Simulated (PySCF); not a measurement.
**Computed properties of B(H)3(NH3) (BH6N), SMILES B.N (of its parts, which are bonded in the computed structure), neutral, multiplicity 1**

B(H)3(NH3) (BH₆N), SMILES B.N (of its parts, which are bonded in the computed structure), neutral, multiplicity 1. Coordinates come from a r2SCAN-D4/def2-TZVP optimisation. The values are those of a single conformer. All values are computed for the isolated molecule unless a solvent is named; none is compared with measurement here.

**Structure.** The optimised structure has C3v symmetry. All 18 harmonic modes at r2SCAN-D4/def2-TZVP (PySCF) are real, so it is a minimum.

**Vibrations.** The strongest infrared lines (harmonic, unscaled, degenerate partners summed) lie at 2493 cm⁻¹ (485 km/mol, H 89 %, B 11 %), 1187 cm⁻¹ (120 km/mol, H 86 %, B 13 %), 1318 cm⁻¹ (106 km/mol, H 85 %, N 15 %). The softest mode is at 278 cm⁻¹ and the zero-point energy is 43.7 kcal/mol.

**Electronic structure.** B3LYP/def2-TZVPD (PySCF) places the frontier levels at -7.64 and -0.87 eV, a gap of 6.77 eV, and gives a dipole moment of 5.28 D and a mean polarisability of 32.2 bohr³.

**Excitations.** TDDFT-M06-2X/def2-TZVPD (PySCF) has S1 at 6.41 eV (193 nm, f = 0.018, weak); the most intense of the 10 singlets computed lies at 8.01 eV (f = 0.12). Strengths of degenerate partners are summed. T1 (TDA) is at 6.37 eV. No vertical singlet excitation falls in the visible range (under 3.1 eV).

**NMR.** GIAO shifts at B3LYP/pcSseg-2 (PySCF) (non-relativistic, atoms alike by connectivity averaged): ¹H from 2.2 to 2.8 ppm against TMS; ¹¹B at -33.2 ppm against BF3.
